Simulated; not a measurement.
The gradient vanishes at this geometry of C2H8GaN (point group C1).

```xyz
12

C      0.3887     0.5645    -0.0031
N     -0.4801    -0.5680     0.2413
C     -1.8637    -0.3210    -0.0977
Ga     2.3037     0.1452     0.2561
H      0.1346     1.3722     0.6955
H      0.2616     1.0109    -1.0108
H     -0.1444    -1.3896    -0.2424
H     -2.2688     0.4515     0.5624
H     -2.4534    -1.2283     0.0536
H     -2.0118     0.0223    -1.1360
H      3.3599     1.2984     0.4212
H      2.7737    -1.3581     0.2597
```
Charge 0, spin multiplicity 1.

### Question
Minimum or saddle, according to PBE0/def2-TZVP, restricted?

### Answer
Minimum. Vibrational wavenumbers (cm⁻¹): 96, 114, 169, 251, 313, 436 (the lowest ones). Another start of this set ends 199.3 kJ/mol lower at this level ([CH3][Ga]([CH3])[NH2]; C2v).
